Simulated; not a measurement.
Calculated with an electronic-structure code (gas phase, PBE0-D4/def2-TZVP geometries, no zero-point term in ΔE). CCSD(T)/CBS adds triple-zeta CCSD(T) − MP2 to the extrapolated MP2 energy (def2 sets, frozen cores). This one scheme is used for every species. DFT in def2-TZVPP. Each species was taken in one conformer, which may not be the lowest.

Reaction (substitution at a C–N bond): `CC1=[N+](C)[B-](C)(Cl)N1C` + NH₃ → `C/N=C(\C)N` + `CNB(C)Cl`

(1) Is it downhill or uphill in electronic energy at CCSD(T)/CBS, and by how much? (An estimate is asked.)

(2) What do these levels give: PBE-D4, r2SCAN-D4, PBE0-D4, ωB97M-V, PBE0, CCSD/def2-TZVPP? (Best estimate.)

Largest T1 diagnostic among the species: 0.013.

## Answers

(1) The program gave: Downhill: ΔE = -3.2 kJ/mol.

(2) The calculation gave: PBE-D4 0.9, r2SCAN-D4 -6.8, PBE0-D4 2.3, ωB97M-V -7.3, PBE0 -9.4, CCSD/def2-TZVPP -8.8 kJ/mol.

In def2-TZVPP, CCSD(T) changes the Hartree–Fock value by +37.6 kJ/mol (the triples alone add +6.2 kJ/mol) and MP2 changes it by +48.4 kJ/mol. The D4 term adds +19.0 kJ/mol with B3LYP and +11.7 kJ/mol with PBE0; it sums over pairs of atoms, weighted by their polarisabilities, and B3LYP, whose exchange is more repulsive, gets the larger term.

B3LYP here is the variant with VWN-RPA as its local correlation; programs differ in this.

Wall-clock times of runs on species here: CCSD(T)/def2-TZVPP single point (4 runs), 1.6 s to 3.5 min each. They ran on 2 to 4 threads of various AMD EPYC and Arm Neoverse processors, plus one NVIDIA H100 GPU for one of the runs. Shared hosts and GPUs; development build.
